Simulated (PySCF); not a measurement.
Fill in the blanks.

Pt(CS)2(CO)2, C4O2PtS2 (singlet state).
SMILES: `[O+]#[C-]->[Pt](<-[C-]#[O+])(<-[C-]#[S+])<-[C-]#[S+]`

| property | level | value |
| --- | --- | --- |
| rotational constants A, B, C | PBE0-D3(BJ)/def2-SVP | 0.745, 0.595, 0.512 GHz |
| dipole moment | wB97X-D/def2-SVPD | 0.84 D |
| HOMO energy | wB97X-D/def2-SVPD | -8.75 eV |
| LUMO energy | wB97X-D/def2-SVPD | ? |
| lowest singlet excitation | TDDFT wB97X-D/def2-SVPD | ? |
| lowest triplet excitation (Tamm–Dancoff) | TDA wB97X-D/def2-SVPD | 3.28 eV |
| static isotropic polarisability | wB97X-D/def2-SVPD | ? |
| vertical electron affinity | ΔSCF wB97X-D/def2-SVPD | ? |
| 13C chemical shifts (computed TMS as zero) by class | GIAO KT2/pcSseg-1 (def2-TZVP on Pt) | ? |

The electronic properties come from PySCF, for the isolated species, density fitting. Geometry: PBE0-D3(BJ)/def2-SVP; no solvent, vibrations or thermal averaging. Atoms past krypton carry effective core potentials; spin–orbit coupling is left out. Atoms bound to Pt lack the heavy atom's spin–orbit term in their shielding, so their NMR values are less reliable.

Q: The static isotropic polarisability?

A: 151.0 au.

Q: The vertical electron affinity?

A: 0.73 eV.

Q: What is the lowest singlet excitation?

A: 3.62 eV (342 nm, f = 0.000).

Q: What are the 13C chemical shifts (computed TMS as zero) by class?

A: 300.0 (2 C), 184.4 (2 C) ppm.

Q: The LUMO energy?

A: -0.64 eV.

With B = h/(8π²I), that is 505.379 GHz u Å² over I, the principal moments of inertia are 677.9, 849.5 and 987.6 u Å² (most abundant isotopes). No computed singlet falls in the visible range (750 to 380 nm, 1.65 to 3.26 eV); S1 lies 0.36 eV above its blue end. −ε(LUMO) is 0.64 eV against a ΔSCF electron affinity of 0.73 eV. The vertical singlet–triplet gap S1 − T1 is 0.34 eV (TDDFT singlet less Tamm–Dancoff triplet; S1: HOMO−1→LUMO+1, weight 0.36, beside HOMO→LUMO+2, weight 0.35; T1: HOMO→LUMO, weight 0.79). In wavenumbers S1 is 29200 cm⁻¹ (1 eV = 8065.54 cm⁻¹).

Wall time of the runs with 9 atoms in the input: KT2/pcSseg-1 Pt:def2-TZVP NMR shielding, 36 s; PBE0-D3(BJ)/def2-SVP geometry optimisation, 3.4 min; TDDFT wB97X-D/def2-SVPD, 7.1 min. They ran on one thread of Intel Xeon Platinum 8488C. Each time covers all that its run computed. The hosts were shared with other jobs.
